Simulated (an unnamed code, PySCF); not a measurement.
System: LiCl (charge 0, singlet). SMILES: [Cl-].[Li+]
Structure (B3LYP-D3(BJ)/def2-TZVP (unnamed code) minimum search):
```xyz
2

Li     0.0000     0.0000    -1.7144
Cl     0.0000     0.0000     0.3025
```
Charge 0, spin multiplicity 1.

Quantity: atomisation energy, in kcal/mol. Conventions: non-relativistic; valence correlation only; no spin-orbit coupling; LANL2DZ with its own core potentials from Na on; UHF or UKS for open shells; atomisation electronic, to ground-state atoms; 6-311+G** with 5d, 6d on Na to Ar in the unnamed code; six Cartesian d functions in 6-31G* and its kin unless marked 5d. Basis-set limits of correlation are two-point, X^-3; Hartree-Fock from the larger set. Ab initio and DFT rows: single points at B3LYP-D3(BJ) geometries (unnamed code).

Coupled cluster (unnamed code) is a level with limits of its own, used here on species with T1 under 0.025 (0.045 for open shells) and stable references: CCSD(T)/CBS(def2-TZVPPD,def2-QZVPPD).

Value to compare with, CCSD(T)/CBS(def2-TZVPPD,def2-QZVPPD) (unnamed code): 113.5 kcal/mol.

```json
[
 {"level": "PBE/6-31G*", "program": "unnamed code", "atomisation energy (kcal/mol)": "106.3", "difference": "-7.2"},
 {"level": "BP86/6-31G* (5d)", "program": "PySCF", "atomisation energy (kcal/mol)": "107.3", "difference": "-6.2"},
 {"level": "B3LYP/LANL2DZ", "program": "unnamed code", "atomisation energy (kcal/mol)": "102.3", "difference": "-11.2"},
 {"level": "B3LYP/6-311+G**", "program": "unnamed code", "atomisation energy (kcal/mol)": "110.1", "difference": "-3.4"},
 {"level": "PBE0/6-31G*", "program": "unnamed code", "atomisation energy (kcal/mol)": "105.3", "difference": "-8.2"},
 {"level": "MP2/STO-3G", "program": "unnamed code", "atomisation energy (kcal/mol)": "92.4", "difference": "-21.1"},
 {"level": "PBE/def2-TZVPD", "program": "unnamed code", "atomisation energy (kcal/mol)": "109.3", "difference": "-4.2"},
 {"level": "r2SCAN-D4/def2-TZVPD", "program": "unnamed code + dftd4", "atomisation energy (kcal/mol)": "110.9", "difference": "-2.6"},
 {"level": "B2PLYP-D3(BJ)/def2-TZVPD", "program": "unnamed code + dftd3", "atomisation energy (kcal/mol)": "109.7", "difference": "-3.8"}
]
```

Among the 6 habitual levels, MP2/STO-3G lies farthest from CCSD(T)/CBS(def2-TZVPPD,def2-QZVPPD) (unnamed code) (-21.1 kcal/mol) and B3LYP/6-311+G** nearest (-3.4); 0 of 6 lie above it, and their mean absolute difference is 9.5 kcal/mol, the median 7.7. One case shows no general order.

The levels are drawn from those run, B3LYP/6-31G* more often than the rest, none by its result; runs whose electronic state is in doubt are left out.
